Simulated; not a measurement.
A set of 12 reactions (ligand exchange), with CCSD(T)/CBS values in kJ/mol:

```
                                                                          reaction      ΔE
              `C[N]([SiH3])[AlH][F]` + `C1NCS1` → `[SiH3]N1CSC1` + `C[NH][AlH][F]`     5.2
                                  `F[CH2][SnH2][F]` + HBr → `[F][SnH2][Br]` + `CF`  -141.4
                                 `F[SiH2][GaH2]` + `NBO` → `NBO[SiH2]F` + `[GaH3]`  -108.4
                `[SiH3][O][Al]([SH])[SH]` + NH₃ → `[NH2][Al]([SH])[O][SiH3]` + H₂S    22.5
   `[SiH3][SiH2][N]1[CH2][AlH]1` + H₂Te → `[SiH3][SiH2][TeH]` + `[CH2]1[NH][AlH]1`     2.0
            `F[SiH2]/N=[CH]/[GaH2]` + `O[SiH3]` → `[SiH3][O][GaH2]` + `C=N[SiH2]F`   -96.3
                   `F[Si](F)(Br)[O][InH2]` + HBr → `F[Si](F)(Br)Br` + `[OH][InH2]`    72.3
`C#[C][Hf]([Cl])([Cl])[Cl]` + `C=CC[TeH]` → `C=CC[Te][Hf]([Cl])([Cl])[Cl]` + `C#C`   -98.3
                         `CB(N)[SiH2]Cl` + `O[SiH3]` → `CB(N)O[SiH3]` + `[SiH3]Cl`  -131.5
                                    `O[CH2][GaH2]` + `CCO` → `CC[O][GaH2]` + CH₃OH   -95.4
  `OB(O)c1ccsc1` + `[CH3][Al]([CH3])[OH]` → `[CH3][Al]([CH3])[O]B(O)O` + `c1ccsc1`  -106.3
                             `[OH][Al]([F])[Cl]` + H₂S → `[OH][Al]([F])[SH]` + HCl    47.2
```

Calculated with an electronic-structure code (gas phase, PBE0-D4/def2-TZVP geometries, no zero-point term in ΔE). CBS: MP2 limit from def2 TZ/QZ plus the TZ coupled-cluster correction, frozen cores. This one scheme is used for every species. Functionals use def2-TZVPP. B3LYP here is the variant with VWN-RPA as its local correlation; programs differ in this. def2 core potentials past Kr. For Br, Ga, Hf, In, Sn, Te outer-core shells are correlated without core-valence functions, which leaves a few kJ/mol of doubt a bond. Scalar relativity is left out up to krypton. Each species was taken in one conformer, which may not be the lowest. Close contacts that the SMILES don't draw, and that count in the energies: Ga···N 2.25 Å in `F[SiH2]/N=[CH]/[GaH2]`.

(1) Give the mean, mean absolute and largest difference (level minus CCSD(T)/CBS, kJ/mol) for: PBE-D4, r2SCAN-D4, ωB97X-V, B2PLYP, r2SCAN, PBE0, B3LYP, MP2/def2-TZVPP, SCS-MP2/def2-TZVPP, CCSD/def2-TZVPP, CCSD(T)/def2-TZVPP, MP2/def2-QZVPP, SCS-MP2/def2-QZVPP, MP2/CBS(def2). (Estimate.)

The largest T1 diagnostic in the set is 0.017, for `[OH][InH2]` (customary mark 0.02).

CCSD(T)/CBS is a level of theory with its own doubt, and the functionals carry their triple-zeta basis error, so these figures describe this set and don't rank the functionals.

Answers

(1) The calculation gave: 
```csv
level,mean,mean absolute,largest
PBE-D4,3.9,9.3,23.6
r2SCAN-D4,0.2,2.4,10.2
ωB97X-V,0.7,2.9,12.9
B2PLYP,-0.3,5.0,19.9
r2SCAN,0.4,2.8,14.0
PBE0,2.5,6.1,16.9
B3LYP,1.8,7.0,42.4
MP2/def2-TZVPP,-2.5,4.2,-17.2
SCS-MP2/def2-TZVPP,-1.6,5.0,-11.3
CCSD/def2-TZVPP,1.0,5.6,13.4
CCSD(T)/def2-TZVPP,1.2,3.4,8.8
MP2/def2-QZVPP,-3.3,4.1,-19.1
SCS-MP2/def2-QZVPP,-2.4,4.1,-10.9
MP2/CBS(def2),-3.6,4.7,-21.1
```

Wall times of runs on species here (2 to 15 atoms): PBE-D4/def2-TZVPP single point (45 runs), 0.2 to 5.5 s each on 2 to 4 threads, plus one NVIDIA H100 GPU for 3 of the runs; r2SCAN-D4/def2-TZVPP single point (45 runs), 0.45 to 11 s each on 2 to 4 threads, plus one NVIDIA H100 GPU for 3 of the runs; wB97X-V/def2-TZVPP single point (45 runs), 0.45 to 20 s each on 2 to 4 threads, plus one NVIDIA H100 GPU for 3 of the runs; MP2/def2-QZVPP single point (31 runs), 4 to 44 s each on 2 to 4 threads, plus one NVIDIA H100 GPU for 4 of the runs; PBE0-D4/def2-TZVP relaxation (45 runs), 0.6 s to 2.8 min each on 2 to 4 threads, plus one NVIDIA H100 GPU for 4 of the runs; PBE0-D4/def2-TZVP vibrational analysis (37 runs), 1.5 s to 4.7 min each on 2 to 4 threads, plus one NVIDIA H100 GPU for 2 of the runs. They ran on various AMD EPYC, Arm Neoverse and Intel Xeon processors (where recorded). Some hosts and some GPUs were shared with other jobs. The program was a development build.
